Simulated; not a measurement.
Values are calculated unless marked as measured or tabulated.
Species: Am IV. Configuration: [Rn] 5f2 6d1 7p3 (not the ground configuration). Code: a radial shooting solver on a logarithmic mesh with Libxc functionals. Model: scalar-relativistic Kohn-Sham, SCAN, spin-unpolarised, spherical densities, finite nucleus; meta-GGA in the generalised Kohn-Sham scheme; Fermi nuclear charge, rms radius 5.9048 fm.

Local quantities along the radius. ELF = 1/(1 + alpha^2) is the electron localisation function; alpha = (tau - tau_W)/tau_unif compares the Pauli kinetic energy density with that of the uniform gas. tau is taken from the large components.

```
   r/bohr * ELF (the largest magnitude, 1, reaches the edge; | marks zero)
0.0009847 |                                                      *
 0.001356 |                                                      *
 0.001853 |                                                      *
 0.002531 |                                                      *
 0.003458 |                                                      *
 0.004724 |                                                      *
 0.006505 |                                                    *
 0.008887 |                                                *
  0.01214 |                                  *
  0.01659 |                   *
  0.02266 |                     *
   0.0312 |                                    *
  0.04263 |                                       *
  0.05824 |                         *
  0.07956 |                    *
   0.1096 |                                    *
   0.1497 |                              *
   0.2045 |                 *
   0.2794 |                                     *
   0.3817 |                              *
   0.5256 |                  *
   0.7181 |                                   *
    0.981 |                    *
     1.34 |                            *
    1.831 |                       *
    2.521 |   *
    3.445 |                        *
    4.706 |                    *
    6.429 | *
    8.783 *
```

On this mesh the ELF has minima near r = 0.019, 0.068, 0.20, 0.45, 0.98, 2.5 bohr, which separate the shells, and maxima near 0.036 (0.74), 0.13 (0.70), 0.33 (0.70), 0.72 (0.65), 1.6 (0.63), 4.0 (0.52).

The run behind this took 0.17 s of wall time on one thread of Arm Neoverse V2. The host was shared, so the time is rough.
